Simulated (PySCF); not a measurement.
Calculation: PBE-D3(BJ)/def2-TZVP // PBE-D3(BJ)/def2-SVP (PySCF). Isolated molecules, 0 K electronic values unless said otherwise. One relaxed conformer stands for a flexible species; it need not be the lowest. Excitations are Tamm–Dancoff values on a coarser integration grid. The basis has no diffuse functions, so Rydberg states are missing or too high.

Reference species: [Ga(F)3(NH3)] (neutral, multiplicity 1).

```yaml
HOMO: -8.25 eV
LUMO: -1.76 eV
T1 excitation (TDA): 6.40 eV
HOMO–LUMO gap: 6.49 eV
```

Changed species: [Ga(F)3(O(CH3)2)] (adduct with O(CH3)2; the reference has adduct with NH3).

**Question.** Give the shifts of the HOMO, LUMO, T1 excitation (TDA) and HOMO–LUMO gap.

**Answer.** the HOMO goes up by 0.23 eV, to -8.02 eV; the LUMO rises by 0.02 eV, to -1.74 eV; the T1 excitation (TDA) decreases by 0.23 eV, to 6.17 eV; the HOMO–LUMO gap falls by 0.21 eV, to 6.28 eV.
